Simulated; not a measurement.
The lawrencium ion Lr4+, configuration [Rn] 5f13. Method: scalar-relativistic Kohn-Sham, PBE, spin-polarised, spherical densities, finite nucleus; open shells are filled with parallel spins first (spin-orbit coupling, left out, can overturn this in heavy ions); Fermi nuclear charge, rms radius 5.95 fm (estimated from 0.836 A^(1/3) + 0.57 fm); computed with a radial shooting solver on a logarithmic mesh with Libxc functionals.

X-ray form factor f0, the Fourier transform of the density (f0(0) = 99):

sin(theta)/lambda (1/angstrom)  f0 (electrons)
0.05                                    98.213
0.1                                     95.957
0.15                                    92.513
0.2                                     88.263
0.25                                    83.602
0.3                                     78.864
0.4                                     70.015
0.5                                     62.559
0.6                                     56.462
0.8                                     47.202
1                                       40.471
1.25                                    34.173
1.5                                     29.170
2                                       21.378

The run behind this took 0.5 s of wall time on one thread (processor not recorded).
